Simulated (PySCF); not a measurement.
C₄H₁₂BN.
Bonds: C1–B2, B2–C3, B2–N4, N4–C5, N4–C6. Hydrogens: H7, H8, H9 on C1; H10, H11, H12 on C3; H13, H14, H15 on C5; H16, H17, H18 on C6.

Theory: core-valence-separated Tamm–Dancoff BHandHLYP/aug-pcX-1 (pcseg-1 on H) in PySCF, non-relativistic, gas phase, PBE0-D3(BJ)/def2-SVP geometry.

Computed boron K-edge spectrum, Gaussian lines of 0.6 eV full width, highest printed point 100; it ends one width below the last computed root. No shift to experiment was applied.

photon energy (eV), absorption and a bar:
```
    186.5          1 
    186.6          3 #
    186.7          7 ##
    186.8         16 #####
    186.9         32 #########
    187.0         53 ################
    187.1         76 #######################
    187.2         94 ############################
    187.3        100 ##############################
    187.4         91 ###########################
    187.5         71 #####################
    187.6         47 ##############
    187.7         27 ########
    187.8         13 ####
    187.9          6 ##
    188.0          2 #
    188.1          1 
    188.2          0 
    188.3          0 
    188.4          0 
    188.5          0 
    188.6          0 
    188.7          0 
    188.8          0 
    188.9          0 
    189.0          0 
    189.1          0 
    189.2          0 
    189.3          0 
    189.4          0 
    189.5          0 
    189.6          0 
    189.7          0 
    189.8          0 
    189.9          0 
    190.0          0 
    190.1          0 
    190.2          0 
    190.3          1 
    190.4          1 
    190.5          1 
    190.6          2 #
    190.7          3 #
    190.8          4 #
    190.9          5 ##
    191.0          5 ##
    191.1          5 #
    191.2          4 #
```

Q: Assign the maxima to core holes.

A: 2 maxima:
- 187.3 eV: B2 (three-coordinate boron), 187.29 eV, f = 0.083, 100 % of the height at the exact maximum
- 191.0 eV: B2 (three-coordinate boron), 190.88 eV, f = 0.002, 46 % of the height at the exact maximum; B2 (three-coordinate boron), 191.05 eV, f = 0.002, 33 % of the height at the exact maximum; B2 (three-coordinate boron), 190.93 eV, f = 0.001, 20 % of the height at the exact maximum

Roots within 0.03 eV on the same or equivalent atoms count as one line; shares under 12 % aren't listed.

Vibrational structure and lifetime widths aren't in the curve. The ionisation threshold wasn't computed; near and above it a finite basis only mimics Rydberg series and continuum.

The values belong to the conformer `[CH3:1][B:2]([CH3:3])[N:4]([CH3:5])[CH3:6]`: C1–B2–N4–C5 -179°.

Timing: the PySCF run behind this (18 atoms in its input) took 71 s on one thread (processor not recorded).
